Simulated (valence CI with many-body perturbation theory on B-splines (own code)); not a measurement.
Results of a calculation; reference values are marked as such.
# Sensitivity of CI+MBPT for Es94+

Level of theory: relativistic CI+MBPT: three valence electrons over a frozen Dirac-Fock core [He], a basis of 6 s, 6 p, 5 d, 3 f, 1 g functions for each j, with the one-electron correlation potential Σ1 (screened to all orders), the two-electron term Σ2, the three-electron term Σ3, Breit, model QED; selected single and double excitations, second order for the rest, scaled by the run's own slope (own B-spline code, finite nucleus).

The last digits are not significant, and no measured levels were compared; by estimate large intervals hold to a few tenths of a per cent, small ones and those within an open d or f shell to about a per cent.

The reference run has the lowest level (2s^2 2p1/2) J=1/2 and an ionisation energy of 38092.5 eV. Its largest variational space holds 3123 state functions.

Levels are named by their leading jj configuration (3d3/2^4 stands for four electrons in 3d with j = 3/2), which in mixed levels can hold well under half, so a name can repeat and another be missing. Letters in brackets count levels of one name in rising energy.

Changed runs:
A. Davidson tolerance 2e-05 → 0.001
B. Breit term on → off; natural orbitals for correlation on → off
C. correlating orbitals by l 3 3 3 2 1 → 4 4 3 0 0; QED terms on → off
D. cutoff of virtual states (hartree) 19602 → 522.72 (bad on purpose)

Excitation energies of the reference run in eV, and shifts in cm⁻¹:

```csv
Level,Reference,A,B,C,D
(2s 2p1/2^2) J=1/2,463,0,-496909,+424070,+3325
(2s^2 2p3/2) J=3/2,5901,0,+559084,-5081,-10734
(2s 2p1/2 2p3/2) J=3/2 [a],6227,0,+127822,+412372,-9296
(2s 2p1/2 2p3/2) J=5/2,6268,0,+369596,+413032,-10033
(2s 2p1/2 2p3/2) J=3/2 [b],6388,0,+234848,+415048,-7853
(2s 2p1/2 2p3/2) J=1/2,6390,0,+122433,+414414,-8229
(2p1/2^2 2p3/2) J=3/2,6858,0,-297610,+831242,-3710
(2s 2p3/2^2) J=5/2,12148,0,+822838,+401978,-18805
(2s 2p3/2^2) J=1/2,12316,0,+597222,+404054,-15141
(2s 2p3/2^2) J=3/2,12317,0,+725523,+404625,-16436
(2p1/2 2p3/2^2) J=3/2,12679,0,+300454,+828962,-15361
(2p1/2 2p3/2^2) J=5/2,12696,0,+510404,+829891,-14929
Ionisation energy (eV),38092.5,0,+97.0,+10.0,-2.7
```

No effect on these energies: A.

Time and hardware: 5 timed runs behind this needed 3.8 to 4.6 s of wall time each (median 3.9 s), on one thread of Arm Neoverse V1. The hosts were shared with other jobs, which can slow a run.
